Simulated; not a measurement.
A geometry relaxed with r2SCAN-D4/def2-SVP run with an electronic-structure code, charge 0, multiplicity 1:

```xyz
11

Si    -2.0594     0.6272    -0.1159
Sn    -0.0941    -0.9166     0.4911
Si     2.1349     0.1109    -0.2773
H     -1.8784     1.9605     0.5367
H     -3.3628     0.0481     0.3329
H     -2.1095     0.8275    -1.5969
H     -0.3116    -2.4502    -0.2498
H     -0.0606    -1.1709     2.1889
H      2.1137     0.3244    -1.7565
H      3.2851    -0.7810     0.0608
H      2.3419     1.4323     0.3892
```

Problem. Write the SMILES and the bond lengths and angles.

Solution. `[SiH3][SnH2][SiH3]`
Bonds (Å): Si1–Sn2 2.572, Si1–H4 1.495, Si1–H5 1.495, Si1–H6 1.495, Sn2–Si3 2.572, Sn2–H7 1.717, Sn2–H8 1.717, Si3–H9 1.495, Si3–H10 1.494, Si3–H11 1.494. Bond angles (°): Sn2–Si1–H4 109.9, Sn2–Si1–H5 111.3, Sn2–Si1–H6 109.9, H4–Si1–H5 108.7, H4–Si1–H6 108.5, H5–Si1–H6 108.7, Si1–Sn2–Si3 110.6, Si1–Sn2–H7 109.7, Si1–Sn2–H8 109.7, Si3–Sn2–H7 109.7, Si3–Sn2–H8 109.7, H7–Sn2–H8 107.3, Sn2–Si3–H9 109.9, Sn2–Si3–H10 111.2, Sn2–Si3–H11 109.9, H9–Si3–H10 108.7, H9–Si3–H11 108.5, H10–Si3–H11 108.7.
